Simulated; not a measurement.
The numbers below are computed, except where a source is named.
At4+, configuration [Hg] 6p1 (the NIST ground configuration).

Level of theory: Dirac Kohn-Sham, LDA (Slater exchange, VWN5 correlation), spin-unpolarised, spherical densities, finite nucleus; open shells fill j = l - 1/2 first; Fermi nuclear charge, rms radius 5.5391 fm (a radial shooting solver on a logarithmic mesh with Libxc functionals).

Energy parts (hartree):
total: -22904.1269
kinetic: 26994.9841
electron-nucleus: -58127.3383
Hartree: 8630.3908
exchange-correlation: -402.1635

Orbitals (lengths in bohr, moments of r in powers of bohr):
\begin{tabular}{lrrrr}
orbital & occ. & eigenvalue (hartree) & <r^2> & small-component weight \\ \hline
1s1/2 & 2 & -3514.727 & 0.0003258 & 1.06e-01 \\
2s1/2 & 2 & -637.9683 & 0.004861 & 2.46e-02 \\
2p1/2 & 2 & -614.1033 & 0.003397 & 2.47e-02 \\
2p3/2 & 4 & -518.6651 & 0.004573 & 2.15e-02 \\
3s1/2 & 2 & -156.7922 & 0.03146 & 8.33e-03 \\
3p1/2 & 2 & -145.8734 & 0.02846 & 8.29e-03 \\
3p3/2 & 4 & -124.3635 & 0.03473 & 7.35e-03 \\
3d3/2 & 4 & -106.3869 & 0.02634 & 7.24e-03 \\
3d5/2 & 6 & -101.8592 & 0.02803 & 7.00e-03 \\
4s1/2 & 2 & -38.07148 & 0.1493 & 2.92e-03 \\
4p1/2 & 2 & -33.26635 & 0.1504 & 2.83e-03 \\
4p3/2 & 4 & -27.88462 & 0.1806 & 2.46e-03 \\
4d3/2 & 4 & -20.04440 & 0.1849 & 2.26e-03 \\
4d5/2 & 6 & -19.04036 & 0.1950 & 2.17e-03 \\
4f5/2 & 6 & -8.81141 & 0.2043 & 1.81e-03 \\
4f7/2 & 8 & -8.57245 & 0.2101 & 1.78e-03 \\
5s1/2 & 2 & -8.36546 & 0.6960 & 8.42e-04 \\
5p1/2 & 2 & -6.63855 & 0.7810 & 7.54e-04 \\
5p3/2 & 4 & -5.53004 & 0.9498 & 6.35e-04 \\
5d3/2 & 4 & -3.06048 & 1.361 & 4.50e-04 \\
5d5/2 & 6 & -2.91286 & 1.448 & 4.25e-04 \\
5f5/2 & 0 & -0.82847 & 6.170 & 1.01e-04 \\
5f7/2 & 0 & -0.82183 & 6.317 & 9.82e-05 \\
6s1/2 & 2 & -2.12699 & 3.659 & 1.81e-04 \\
6p1/2 & 1 & -1.67663 & 4.610 & 1.44e-04 \\
6p3/2 & 0 & -1.50335 & 5.503 & 1.24e-04 \\
6d3/2 & 0 & -0.94417 & 9.445 & 7.79e-05 \\
6d5/2 & 0 & -0.92366 & 9.851 & 7.58e-05 \\
7s1/2 & 0 & -0.88899 & 14.66 & 5.98e-05 \\
7p1/2 & 0 & -0.73866 & 18.57 & 4.99e-05 \\
7p3/2 & 0 & -0.68591 & 21.28 & 4.49e-05 \\
\end{tabular}

The highest occupied level is 6p1/2 at -45.623 eV. For comparison, the ionisation energy in NIST's Atomic Spectra Database is 50.390 eV (semi-empirical). In exact Kohn-Sham theory the highest level is minus the ionisation energy, but local and semilocal functionals leave it too shallow, through self-interaction and a potential that decays too fast; potentials with the right tail come closer. The electron density at the nucleus is 3.489e+06 e/bohr^3. Summed over all electrons, <r^2> = 39.52 bohr^2, which gives a Langevin (diamagnetic) susceptibility term of -31.3 x 10^-6 cm^3/mol.

Beside tabulated values, note that spin-unpolarised runs miss the spin-polarisation part of the exchange energy of open shells.

Cost: the calculation behind this took 0.18 s on one thread (processor not recorded).
